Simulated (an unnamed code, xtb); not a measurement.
# Ranking isomers of C2H2GeSi

3 gas-phase structures of C2H2GeSi, found in a search over its isomers (lower ones may exist). Each was relaxed with GFN2-xTB:

A. a singlet given by its coordinates
B. a singlet given by its coordinates
C. `C=[Si]=[C]=[Ge]`, a singlet

B (Å):

```
atom    x (Å)    y (Å)    z (Å)
   C   0.7263  -1.4254  -1.2986
   C  -0.4372  -2.2328  -1.1594
  Ge   0.3284  -1.8602   0.6883
  Si  -1.6607  -3.1660  -0.3132
   H   1.6111  -1.8803  -1.7476
   H   0.5920  -0.3925  -1.6244
```

Close contacts (Å): C1–C2 1.42, C1–Ge3 2.07, C2–Ge3 2.03, C2–Si4 1.76, Ge3–Si4 2.58, C1–H5 1.09, C1–H6 1.09.

A (Å):

```yaml
atoms:
  - { symbol: C, position_ang: [-0.3315, -1.4756, -0.4803] }
  - { symbol: C, position_ang: [0.3529, -2.5071, -1.0775] }
  - { symbol: Ge, position_ang: [1.0368, -0.1590, -0.7328] }
  - { symbol: Si, position_ang: [0.9590, -1.7031, -2.6476] }
  - { symbol: H, position_ang: [-1.1192, -1.6426, 0.2486] }
  - { symbol: H, position_ang: [0.3142, -3.5439, -0.7519] }
```

Close contacts (Å): C1–C2 1.37, C1–Ge3 1.92, C2–Si4 1.87, Ge3–Si4 2.46, C1–H5 1.09, C2–H6 1.09.

Make a reasoned guess at their ranking by r2SCAN-D4/def2-SVP single-point energy.

Calculated order at r2SCAN-D4/def2-SVP: B (0.0), A (55.1), C (216.5) kJ/mol.

Energies above the lowest of each column, in kJ/mol; the last columns are at B3LYP/6-31G* geometries and were run for some of them only (a dash: not run or not comparable):

| structure | GFN2-xTB | HF/STO-3G | r2SCAN-D4/def2-SVP | B3LYP/6-31G* | CCSD(T)/def2-TZVP |
| --- | --- | --- | --- | --- | --- |
| B | 44.0 | 51.1 | 0.0 | 0.0 | 0.0 |
| A | 0.0 | 0.0 | 55.1 | 36.2 | 39.7 |
| C | 97.5 | 446.1 | 216.5 | – | – |

CCSD(T)/def2-TZVP puts B lowest of those it was run on; GFN2-xTB picks A, HF/STO-3G picks A. Some further structures that were screened fall inside this span and aren't listed. Frequencies (B3LYP/6-31G*) were run for A, B alone. Large T1 diagnostics make some coupled-cluster values less sure.

Programs: unnamed code, xtb 6.7.1 (Pople sets with spherical d functions).

Wall time of the runs with 6 atoms in the input: unnamed code (12 runs), 0.61 s to 2.2 min each. They ran on 2 threads of Intel Xeon at 2.5 GHz (Skylake/Cascade Lake). The hosts were shared with other jobs. The unnamed code was a development build.
